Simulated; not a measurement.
Two isomers of C4H7FSi: A = `C=C=C[SiH](C)F`, B = `C[SiH2]C1=C(F)C1`.

Computed with an electronic-structure code on PBE0-D4/def2-TZVP structures; ΔE is electronic, products minus reactants. CCSD(T)/CBS is the MP2 limit (def2-TZVPP, def2-QZVPP) plus CCSD(T) − MP2 in def2-TZVPP, frozen cores. Functionals use def2-TZVPP. One conformer a species, not always the lowest.

(1) Which is lower in electronic energy at CCSD(T)/CBS, and by how much? (Estimate.)

(2) Give E(B) − E(A) in kcal/mol with B2PLYP, CCSD/def2-TZVPP, PBE-D4, PBE0-D4, ωB97M-V, CCSD(T)/def2-TZVPP, r2SCAN-D4. (An estimate is asked.)

Largest T1 diagnostic: 0.012.

Answers

(1) The program gave: A, by 76.0 kcal/mol.

(2) The program gave: B2PLYP 75.7, CCSD/def2-TZVPP 75.2, PBE-D4 69.1, PBE0-D4 70.0, ωB97M-V 74.1, CCSD(T)/def2-TZVPP 74.5, r2SCAN-D4 74.1. None reverses the order clearly.

In def2-TZVPP, CCSD(T) changes the Hartree–Fock value by −4.7 kcal/mol (the triples alone add −0.7 kcal/mol) and MP2 changes it by −5.5 kcal/mol. From PBE to PBE0 (25 % exact exchange), in def2-TZVPP and without D4, E(B) − E(A) moves by +0.9 kcal/mol.

Wall-clock times of runs on species here (13 atoms): PBE-D4/def2-TZVPP single point (2 runs), 2.7 to 3.4 s each; CCSD(T)/def2-TZVPP single point (2 runs), 12 to 17 min each. They ran on 4 threads of Arm Neoverse V2. The hosts were shared with other jobs. The program was a development build.
